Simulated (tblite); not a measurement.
Q: Give a GFN2-xTB geometry of `FC(P(C)C)(F)F`.

A: 
```
atom  x, y, z in Å
C1    -1.4787   -0.6953   -0.0469
P2    -0.1111   -0.0241    0.9922
C3     1.3231   -0.9229    0.2606
C4     0.1285    1.5464   -0.0298
F5     0.2569    1.3316   -1.3522
F6    -0.9099    2.3813    0.1179
F7     1.2282    2.2098    0.3540
H8    -1.2074   -0.7175   -1.1019
H9    -2.3668   -0.0811    0.0947
H10   -1.6994   -1.7044    0.2957
H11    2.2460   -0.4566    0.6024
H12    1.2999   -1.9485    0.6238
H13    1.2862   -0.9180   -0.8282
```

Orientation and origin are arbitrary. Atoms count from 1 in this order. P2 (phosphine phosphorus) is pyramidal (angles 100.1°, 95.3° and 95.3°, sum 290.7°, 0.93 Å off the plane of its three neighbours). The C–P distances run from 1.844 Å (P2–C3, drawn single) to 1.889 Å (P2–C4, drawn single), a spread of 0.045 Å. Of the pairs four or more bonds apart, F5···H13 is among the closest relative to their van der Waals radii: 2.53 Å, 95 % of the sum of Bondi's values.

Bonds between heavy atoms (Å): C1–P2 1.844, P2–C3 1.844, P2–C4 1.889, C4–F5 1.346, C4–F6 1.341, C4–F7 1.340.

The geometry is computed with GFN2-xTB (gas phase).

Point group: Cs (tolerance 0.08 Å). Its GFN2-xTB frequencies are all real (lowest 54 cm⁻¹).
